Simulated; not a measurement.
Results of a calculation; reference values are marked as such.
The americium ion Am+, configuration [Rn] 5f7 7s1.

Level of theory: Dirac Kohn-Sham, LDA (Slater exchange, Perdew-Wang correlation), spin-unpolarised, spherical densities, finite nucleus; open shells are shared between the two j in proportion to 2j + 1; Fermi nuclear charge, rms radius 5.9048 fm (a radial shooting solver on a logarithmic mesh with Libxc functionals).

Energy parts (hartree):
| part | energy |
|---|---|
| total | -30480.7854 |
| kinetic | 37926.8641 |
| electron-nucleus | -79221.5992 |
| Hartree | 11306.8125 |
| exchange-correlation | -492.8629 |

Orbitals (lengths in bohr, moments of r in powers of bohr; <r^-3> diverges for s and p1/2; r(90%) holds 90 % of the orbital's charge):
[
 {"orbital": "1s1/2", "occ.": "2", "eigenvalue (hartree)": "-4593.408", "r(90%)": "0.0242", "<1/r>": "129.7", "<r^-3>": "-"},
 {"orbital": "2s1/2", "occ.": "2", "eigenvalue (hartree)": "-868.7410", "r(90%)": "0.0854", "<1/r>": "33.04", "<r^-3>": "-"},
 {"orbital": "2p1/2", "occ.": "2", "eigenvalue (hartree)": "-839.9573", "r(90%)": "0.0737", "<1/r>": "33.06", "<r^-3>": "-"},
 {"orbital": "2p3/2", "occ.": "4", "eigenvalue (hartree)": "-674.9732", "r(90%)": "0.0878", "<1/r>": "23.65", "<r^-3>": "39710"},
 {"orbital": "3s1/2", "occ.": "2", "eigenvalue (hartree)": "-221.6903", "r(90%)": "0.207", "<1/r>": "11.98", "<r^-3>": "-"},
 {"orbital": "3p1/2", "occ.": "2", "eigenvalue (hartree)": "-208.2925", "r(90%)": "0.199", "<1/r>": "11.91", "<r^-3>": "-"},
 {"orbital": "3p3/2", "occ.": "4", "eigenvalue (hartree)": "-169.9640", "r(90%)": "0.226", "<1/r>": "9.413", "<r^-3>": "9985"},
 {"orbital": "3d3/2", "occ.": "4", "eigenvalue (hartree)": "-148.4833", "r(90%)": "0.201", "<1/r>": "9.320", "<r^-3>": "1784"},
 {"orbital": "3d5/2", "occ.": "6", "eigenvalue (hartree)": "-140.8407", "r(90%)": "0.209", "<1/r>": "8.833", "<r^-3>": "1347"},
 {"orbital": "4s1/2", "occ.": "2", "eigenvalue (hartree)": "-57.63487", "r(90%)": "0.436", "<1/r>": "5.144", "<r^-3>": "-"},
 {"orbital": "4p1/2", "occ.": "2", "eigenvalue (hartree)": "-51.48770", "r(90%)": "0.437", "<1/r>": "5.041", "<r^-3>": "-"},
 {"orbital": "4p3/2", "occ.": "4", "eigenvalue (hartree)": "-41.32350", "r(90%)": "0.490", "<1/r>": "4.180", "<r^-3>": "2681"},
 {"orbital": "4d3/2", "occ.": "4", "eigenvalue (hartree)": "-31.47127", "r(90%)": "0.495", "<1/r>": "4.006", "<r^-3>": "453.0"},
 {"orbital": "4d5/2", "occ.": "6", "eigenvalue (hartree)": "-29.62079", "r(90%)": "0.510", "<1/r>": "3.834", "<r^-3>": "332.2"},
 {"orbital": "4f5/2", "occ.": "6", "eigenvalue (hartree)": "-16.63868", "r(90%)": "0.512", "<1/r>": "3.581", "<r^-3>": "83.73"},
 {"orbital": "4f7/2", "occ.": "8", "eigenvalue (hartree)": "-16.14302", "r(90%)": "0.519", "<1/r>": "3.517", "<r^-3>": "78.02"},
 {"orbital": "5s1/2", "occ.": "2", "eigenvalue (hartree)": "-13.12465", "r(90%)": "0.884", "<1/r>": "2.311", "<r^-3>": "-"},
 {"orbital": "5p1/2", "occ.": "2", "eigenvalue (hartree)": "-10.66382", "r(90%)": "0.923", "<1/r>": "2.201", "<r^-3>": "-"},
 {"orbital": "5p3/2", "occ.": "4", "eigenvalue (hartree)": "-8.14780", "r(90%)": "1.04", "<1/r>": "1.876", "<r^-3>": "660.4"},
 {"orbital": "5d3/2", "occ.": "4", "eigenvalue (hartree)": "-4.52431", "r(90%)": "1.18", "<1/r>": "1.654", "<r^-3>": "93.45"},
 {"orbital": "5d5/2", "occ.": "6", "eigenvalue (hartree)": "-4.15000", "r(90%)": "1.22", "<1/r>": "1.587", "<r^-3>": "67.36"},
 {"orbital": "6s1/2", "occ.": "2", "eigenvalue (hartree)": "-2.09645", "r(90%)": "1.98", "<1/r>": "0.9638", "<r^-3>": "-"},
 {"orbital": "6p1/2", "occ.": "2", "eigenvalue (hartree)": "-1.38188", "r(90%)": "2.25", "<1/r>": "0.8508", "<r^-3>": "-"},
 {"orbital": "6p3/2", "occ.": "4", "eigenvalue (hartree)": "-0.98929", "r(90%)": "2.65", "<1/r>": "0.7094", "<r^-3>": "96.52"},
 {"orbital": "5f5/2", "occ.": "3", "eigenvalue (hartree)": "-0.35272", "r(90%)": "2.17", "<1/r>": "1.029", "<r^-3>": "7.696"},
 {"orbital": "7s1/2", "occ.": "1", "eigenvalue (hartree)": "-0.34270", "r(90%)": "5.31", "<1/r>": "0.3401", "<r^-3>": "-"},
 {"orbital": "5f7/2", "occ.": "4", "eigenvalue (hartree)": "-0.30993", "r(90%)": "2.29", "<1/r>": "0.9938", "<r^-3>": "6.869"},
 {"orbital": "6d3/2", "occ.": "0", "eigenvalue (hartree)": "-0.27100", "r(90%)": "4.57", "<1/r>": "0.4351", "<r^-3>": "5.428"},
 {"orbital": "6d5/2", "occ.": "0", "eigenvalue (hartree)": "-0.25025", "r(90%)": "4.84", "<1/r>": "0.4092", "<r^-3>": "3.627"},
 {"orbital": "7p1/2", "occ.": "0", "eigenvalue (hartree)": "-0.22074", "r(90%)": "6.57", "<1/r>": "0.2744", "<r^-3>": "-"},
 {"orbital": "7p3/2", "occ.": "0", "eigenvalue (hartree)": "-0.18323", "r(90%)": "7.44", "<1/r>": "0.2401", "<r^-3>": "9.855"},
 {"orbital": "6f5/2", "occ.": "0", "eigenvalue (hartree)": "-0.03937", "r(90%)": "18.5", "<1/r>": "0.1021", "<r^-3>": "0.03050"},
 {"orbital": "6f7/2", "occ.": "0", "eigenvalue (hartree)": "-0.03919", "r(90%)": "18.6", "<1/r>": "0.1016", "<r^-3>": "0.03402"}
]

The highest occupied level is 5f7/2 at -8.434 eV. Summed over all electrons, <r^2> = 72.75 bohr^2, which gives a Langevin (diamagnetic) susceptibility term of -57.6 x 10^-6 cm^3/mol.

Run time: the run behind this took 0.22 s of wall time on one thread of Arm Neoverse V2. The host was shared, so the time is rough.
